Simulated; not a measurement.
Reactions of C₃H₅FOSi (`C#C[SiH](F)OC`).

Computed with an electronic-structure code on PBE0-D4/def2-TZVP structures; ΔE is electronic, products minus reactants. CBS: MP2 limit from def2 TZ/QZ plus the TZ coupled-cluster correction, frozen cores. This one scheme is used for every species. DFT in def2-TZVPP. B3LYP here is the variant with VWN-RPA as its local correlation; programs differ in this. For Ge outer-core shells are correlated without core-valence functions, which leaves a few kJ/mol of doubt a bond. Scalar relativity is left out up to krypton. One conformer a species, not always the lowest.

```csv
reaction,PBE0-D4 (kJ/mol),B3LYP-D4 (kJ/mol),CCSD/CBS(def2) (kJ/mol),r2SCAN-D4 (kJ/mol),CCSD(T)/CBS(def2) (kJ/mol)
`C#C[SiH](F)OC` + H₂ → `C#C[SiH2]F` + CH₃OH,94,102,98,104,101
`C#C[SiH](F)OC` → `C#CF` + `CO[SiH]`,503,499,526,524,525
`C#C[SiH](F)OC` + fluoromethane → `C#C[SiH](F)CF` + CH₃OH,129,137,139,135,138
`C#C[SiH](F)OC` + `[OH][GeH3]` → `CO[SiH](F)[O][GeH3]` + acetylene,-89,-96,-100,-94,-97
`C#C[SiH](F)OC` → `CC1(F)[SiH2]C1=O`,337,375,415,351,402
`C#C[SiH](F)OC` → `C#C[SiH2]F` + `C=O`,231,218,227,231,226
`C#C[SiH](F)OC` + `N=C=O` → `CO[SiH](F)N=C=O` + acetylene,-63,-66,-70,-63,-66
`C#C[SiH](F)OC` + H–F → `C#C[SiH](F)F` + CH₃OH,-32,-34,-34,-37,-32
`C#C[SiH](F)OC` + H₂O → `C#C[SiH](O)F` + CH₃OH,2,4,5,1,6
`C#C[SiH](F)OC` + `[Cl][AlH][Cl]` → `[CH3][Al]([Cl])[Cl]` + `C#C[SiH](O)F`,-106,-99,-105,-108,-107
```

Largest T1 diagnostic: 0.018, for `N=C=O`.

Wall-clock times of runs on species here (2 to 13 atoms): PBE0-D4/def2-TZVPP single point (21 runs), 0.05 to 27 s each on 2 to 4 threads, plus one NVIDIA H100 GPU for 2 of the runs; PBE0-D4/def2-TZVP vibrational analysis (20 runs), 0.15 s to 4.4 min each on 2 to 4 threads, plus one NVIDIA H100 GPU for 2 of the runs. They ran on various AMD EPYC, Arm Neoverse and Intel Xeon processors (where recorded). Some hosts and some GPUs were shared, and the program was a development build.
